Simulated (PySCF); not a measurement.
CH5Cl2NSi, SMILES Cl[SiH](NC)Cl. Atoms are numbered in the order given.

```xyz
10

Si     0.0542    -0.3101    -0.3128
Cl     1.4098     1.0069    -1.1238
Cl     0.7292    -0.8070     1.5828
N     -1.4613     0.4664    -0.3307
C     -2.7108    -0.1827    -0.0024
H      0.0101    -1.5751    -1.0799
H     -1.4665     1.4768    -0.2385
H     -2.9767    -0.1115     1.0679
H     -3.5416     0.2381    -0.5911
H     -2.6535    -1.2536    -0.2534
```
Charge 0, spin multiplicity 1.

Geometry: PBE0-D3(BJ)/def2-SVP. Other conformers were not sampled.

Two levels are set side by side: PBE/pcSseg-1 (PySCF) and KT2/pcSseg-1 (PySCF). GIAO shifts against HCl (³⁵Cl), NH3 (¹⁵N), TMS (²⁹Si), TMS (¹H), TMS (¹³C) at the same level; non-relativistic, no solvent, atoms listed together averaged. Without spin–orbit terms, shifts of atoms bonded to Cl or Br come out too high at both levels. Differences are taken from unrounded values.

```tsv
quantity	KT2
δ(²⁹Si) of Si1 (ppm)	-5.0
δ(¹⁵N) of N4 (ppm)	58.3
δ(¹³C) of C5 (ppm)	32.1
δ(¹H) of H6 (ppm)	6.01
δ(¹H) of H7 (ppm)	1.21
```

### Question
What does PBE give, and how far is it from KT2? (An estimate is asked for; the answer gives what the named calculation found.)

### Answer

```json
[
 {"quantity": "δ(²⁹Si) of Si1 (ppm)", "PBE": "-4.6", "PBE minus KT2": "0.4"},
 {"quantity": "δ(¹⁵N) of N4 (ppm)", "PBE": "60.5", "PBE minus KT2": "2.1"},
 {"quantity": "δ(¹³C) of C5 (ppm)", "PBE": "31.7", "PBE minus KT2": "-0.4"},
 {"quantity": "δ(¹H) of H6 (ppm)", "PBE": "6.04", "PBE minus KT2": "0.03"},
 {"quantity": "δ(¹H) of H7 (ppm)", "PBE": "1.17", "PBE minus KT2": "-0.04"}
]
```

Rough cost on one machine, each run with all the roots and properties that it gave: KT2 against PBE within a factor of 2.
